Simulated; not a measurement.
Cn, configuration [Rn] 5f14 6d10 7s2 (a chosen configuration; the ground configuration is not known).

Method: scalar-relativistic Kohn-Sham, PBE, spin-polarised, spherical densities, finite nucleus; Fermi nuclear charge, rms radius 6.07 fm (estimated from 0.836 A^(1/3) + 0.57 fm); hard spherical wall at 6 bohr; computed with a radial shooting solver on a logarithmic mesh with Libxc functionals.

Energy parts (hartree):
part                        energy
total                  -46909.0603
kinetic                 62071.2210
electron-nucleus      -125019.5856
Hartree                 16722.0245
exchange-correlation     -682.7202

Orbitals (lengths in bohr, moments of r in powers of bohr; r(max) is where P^2 peaks):
orbital,occ.,eigenvalue (hartree),r(max)
1s,2,-7061.248,0.005271
2s,2,-1437.217,0.03430
2p,6,-1079.960,0.03185
3s,2,-384.9090,0.09934
3p,6,-289.6010,0.1079
3d,10,-231.6700,0.08951
4s,2,-109.6750,0.2203
4p,6,-78.83908,0.2467
4d,10,-56.79943,0.2495
4f,14,-36.33648,0.2103
5s,2,-28.23719,0.4391
5p,6,-17.98680,0.5034
5d,10,-9.97351,0.5537
5f,14,-2.64898,0.6125
6s,2,-4.96646,0.8714
6p,6,-2.23026,1.061
6d,10,-0.28231,1.392
6f,0,0.47191,3.920
7s,2,-0.32586,2.071
7p,0,0.04002,3.054
7d,0,0.36428,4.059

The highest occupied level is 6d at -7.682 eV. The density falls to 0.001 e/bohr^3 at r = 4.25 bohr. Summed over all electrons, <r^2> = 76.72 bohr^2, which gives a Langevin (diamagnetic) susceptibility term of -60.8 x 10^-6 cm^3/mol. The electron density at the nucleus is 4.054e+07 e/bohr^3 (large components only). The pressure on the wall is 1.40 GPa.

The run behind this took 0.34 s (wall time) on one thread (processor not recorded).
